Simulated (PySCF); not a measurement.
**The third ionisation energy along the halogens**

Calculated with PySCF 2.14 from differences of total energies of unrestricted determinants, without spin-orbit coupling. Values in eV. The last column holds reference values (NIST; (s) semi-empirical, (t) theoretical, else measured). Unmarked ones compare directly (S terms, centres of terms, or small fine structure); those marked * lie between the lowest fine-structure levels and include a spin-orbit shift.

```json
{"element": "F (aug-cc-pVTZ-DK, spin-free X2C)", "configurations": "[He] 2s2 2p3 → [He] 2s2 2p2", "UHF": "62.232", "MP2 (valence)": "62.815", "SCS-MP2 (valence)": "62.555", "LDA": "63.146", "PBE0": "62.903", "r2SCAN": "63.147", "reference": "62.708 (s) *"}
{"element": "Cl (aug-cc-pVTZ-DK, spin-free X2C)", "configurations": "[Ne] 3s2 3p3 → [Ne] 3s2 3p2", "UHF": "38.963", "MP2 (valence)": "39.608", "SCS-MP2 (valence)": "39.411", "LDA": "39.662", "PBE0": "39.663", "r2SCAN": "39.831", "reference": "39.8 ± 0.11 (s) *"}
{"element": "Br (aug-cc-pVTZ-DK, spin-free X2C)", "configurations": "[Ar] 3d10 4s2 4p3 → [Ar] 3d10 4s2 4p2", "UHF": "34.655", "MP2 (valence)": "35.177", "SCS-MP2 (valence)": "35.022", "LDA": "35.312", "PBE0": "35.238", "r2SCAN": "35.455", "reference": "34.871 ± 0.019 *"}
{"element": "I (aug-cc-pVTZ-DK3, spin-free X2C)", "configurations": "[Kr] 4d10 5s2 5p3 → [Kr] 4d10 5s2 5p2", "UHF": "29.868", "MP2 (valence)": "30.306", "SCS-MP2 (valence)": "30.179", "LDA": "30.509", "PBE0": "30.416", "r2SCAN": "30.567", "reference": "29.57 ± 0.025 *"}
{"element": "At (aug-cc-pVTZ-DK3, spin-free X2C)", "configurations": "[Xe] 4f14 5d10 6s2 6p3 → [Xe] 4f14 5d10 6s2 6p2", "UHF": "28.258", "MP2 (valence)": "28.618", "SCS-MP2 (valence)": "28.508", "LDA": "28.873", "PBE0": "28.755", "r2SCAN": "28.884", "reference": "26.58 ± 0.05 (s) *"}
```

For At a determinant mixes LS terms or the coupling is close to jj, so these rows are model values.

"Valence" correlates the outer s and p shells and, in groups 3 to 12 and the f block, the outer d or f shell, open or full, or the next shell where the ion has no valence electron left; the wider scheme adds the next inner shell.
